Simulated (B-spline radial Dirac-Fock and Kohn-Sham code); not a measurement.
# Scattering functions of Sm

System: the Sm atom, configuration [Xe] 4f4 5d2 6s2 (an excited configuration).

These are calculated numbers from a radial B-spline solver; the model is configuration-average Dirac-Fock orbitals. f₀ is the Fourier transform of the spherical electron density, S the Waller-Hartree incoherent function, and s = sin θ/λ.

```tsv
s (Å⁻¹)	f₀	S
0	62.000	0.000
0.05	60.493	1.993
0.06	59.910	2.631
0.07	59.273	3.263
0.08	58.598	3.875
0.1	57.181	5.026
0.12	55.733	6.111
0.14	54.292	7.172
0.17	52.166	8.748
0.2	50.091	10.286
0.24	47.412	12.242
0.29	44.248	14.550
0.35	40.797	17.144
0.42	37.283	19.860
0.5	33.847	22.492
0.6	30.191	25.252
0.71	26.769	27.934
0.85	23.193	31.053
1.02	19.946	34.475
1.21	17.436	37.811
1.45	15.201	41.206
1.73	13.036	44.162
2.07	10.614	46.846
```

f₀ starts at the number of electrons, 62, and has fallen to half at s ≈ 0.58 Å⁻¹. The sum of ⟨r²⟩ over the electrons is 89.89 bohr². It fixes the forward electron scattering factor, f_e(0) = (a₀/3)Σ⟨r²⟩ = 15.857 Å.
